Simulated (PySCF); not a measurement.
Do core-level shifts follow atomic charges?

Compound: propyl lactate, C6H12O3.
SMILES with atom numbers: `[CH3:1][CH2:2][CH2:3][O:4][C:5](=[O:6])[C@H:7]([CH3:8])[OH:9]`

Binding energies: PySCF, delta-SCF UKS SCAN, pcX-2 on the ionised atom, pcseg-1 elsewhere, spin-free X2C. Charges: PBE0/pcSseg-1 ground-state density, for the ionised atom.

```csv
atom,environment,C 1s (eV),Mulliken (e),IAO (e),Hirshfeld (e),ESP (e)
C8,methyl carbon,290.75,-0.246,-0.420,-0.124,-0.372
C2,chain CH2 carbon,290.98,-0.309,-0.259,-0.073,+0.081
C1,methyl carbon,290.99,-0.301,-0.411,-0.108,-0.386
C7,carbinol carbon (C–OH),292.50,+0.021,+0.060,+0.036,+0.515
C3,sp3 carbon bound to oxygen,292.52,+0.062,-0.057,+0.011,+0.067
C5,ester carbonyl carbon,294.52,+0.469,+0.504,+0.217,+0.438
```

Task: How well does each charge scheme correlate with the binding energies over these sites?

Result: Hirshfeld: r = 0.99, slope 11.3 eV per e; Mulliken: r = 0.99, slope 4.8 eV per e; IAO: r = 0.98, slope 4.1 eV per e; ESP: r = 0.78, slope 2.9 eV per e. On 6 points no scheme stands out.

Task: The point-charge model writes a binding energy as kq + V + constant, with V the potential of the other atoms' charges at the site. What does it give with the Mulliken charges?

Result: V = Σ 14.40 eV Å × q/r over all other atoms: +4.10 eV at C8, +3.20 eV at C2, +3.85 eV at C1, -0.65 eV at C7, -1.49 eV at C3, -8.24 eV at C5. Fitting binding energy − V to q gives k = 20.3 eV per e and leaves an rms residual of 0.73 eV, against 0.18 eV for the fit on q alone. The model has no term for differences in relaxation between sites.

The structure is a single PBE0-D3(BJ)/def2-SVP conformer in the gas phase; no vibrational or solvent corrections.

Of two timed runs behind this (inputs of 21 atoms), the shorter took 61 s of wall time and the longer 4.7 min, on one thread of Arm Neoverse N1. Of these: PBE0/pcSseg-1 NMR shielding, 61 s. The hosts were shared with other jobs, which can slow a run.
